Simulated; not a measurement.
Reaction (formal exchange of groups at a B–C bond): `BCB` + `C#CC` → `BCC#C` + `BC`

Computed with an electronic-structure code on PBE0-D4/def2-TZVP structures; ΔE is electronic, products minus reactants. CCSD(T)/CBS adds triple-zeta CCSD(T) − MP2 to the extrapolated MP2 energy (def2 sets, frozen cores). This one scheme is used for every species. DFT in def2-TZVPP.

`BCB`:

```xyz
9

B     0.396   -1.180    0.344
C     0.525    0.340    0.070
B    -0.821    0.866   -0.492
H    -0.411   -1.575    1.134
H     1.080   -1.977   -0.231
H     1.406    0.633   -0.499
H     0.536    0.766    1.090
H    -0.894    1.353   -1.583
H    -1.816    0.774    0.167
```

`C#CC`:

```xyz
7

C    -0.713   -1.542   -0.068
C    -0.210   -0.454   -0.020
C     0.398    0.861    0.038
H    -1.160   -2.507   -0.110
H     0.040    1.492   -0.779
H     0.159    1.359    0.980
H     1.486    0.790   -0.041
```

`BCC#C`:

Cartesian coordinates in Å:
```
B 0.161 -1.064 -1.070
C 0.484 -0.341 0.277
C -0.285 0.837 0.617
C -0.933 1.813 0.882
H 0.798 -2.040 -1.344
H -0.684 -0.675 -1.818
H 1.560 -0.110 0.263
H 0.406 -1.098 1.073
H -1.506 2.677 1.119
```

`BC`:

Z-matrix (Å, degrees):
```
C
B 1 1.548
H 1 1.091 2 115.2
H 1 1.105 2 103.3 3 -114.8
H 1 1.091 2 115.2 3 130.4
H 2 1.199 1 120.9 3 -157.0
H 2 1.199 1 120.9 3 26.7
```

Q: Is it downhill or uphill in electronic energy at CCSD(T)/CBS, and by how much? (Best estimate.)

A: The calculation gave: Uphill: ΔE = +0.19 eV.

Q: What do these levels give: BLYP, r2SCAN, MP2/def2-SVP, CCSD/def2-SVP, MP2/def2-TZVPP, SCS-MP2/def2-QZVPP? (Best estimate.)

A: the program gave: BLYP 0.19, r2SCAN 0.21, MP2/def2-SVP 0.21, CCSD/def2-SVP 0.19, MP2/def2-TZVPP 0.19, SCS-MP2/def2-QZVPP 0.17 eV.

Q: What do rigid-rotor, harmonic-oscillator terms from PBE0-D4/def2-TZVP frequencies (298.15 K, 1 bar) make of the CCSD(T)/CBS value? (Estimate.)

A: the program gave: ΔZPE = -0.05 eV, ΔH = +0.15 eV, ΔS = 20 J/(mol·K), ΔG = +0.09 eV.

Largest T1 diagnostic among the species: 0.012.

In def2-TZVPP, CCSD(T) changes the Hartree–Fock value by +0.07 eV (the triples alone add +0.01 eV) and MP2 changes it by +0.07 eV. Leaving LDA and LC-ωPBE aside and taking each functional with its dispersion term where it has one, the values, not all of them listed here, spread over 0.06 eV, from BHLYP-D4 to PBE-D4.

Wall-clock times of runs on species here (7 to 9 atoms): CCSD(T)/def2-SVP single point (4 runs), 0.45 to 1.3 s each on 2 to 4 threads; BHLYP-D4/def2-TZVPP single point (4 runs), 0.8 to 1.8 s each on 2 to 4 threads; PBE-D4/def2-TZVPP single point (4 runs), 0.7 to 1.9 s each on 2 to 4 threads; CCSD(T)/def2-QZVPP single point, 6.5 s on one NVIDIA H100 GPU, with 2 threads; PBE0-D4/def2-TZVP relaxation (4 runs), 4.9 to 20 s each on 2 to 4 threads; PBE0-D4/def2-TZVP vibrational analysis (4 runs), 21 to 60 s each on 2 to 4 threads. They ran on Arm Neoverse V1 or Intel Xeon Platinum 8581C (where recorded). Some hosts and some GPUs were shared with other jobs. The program was a development build.
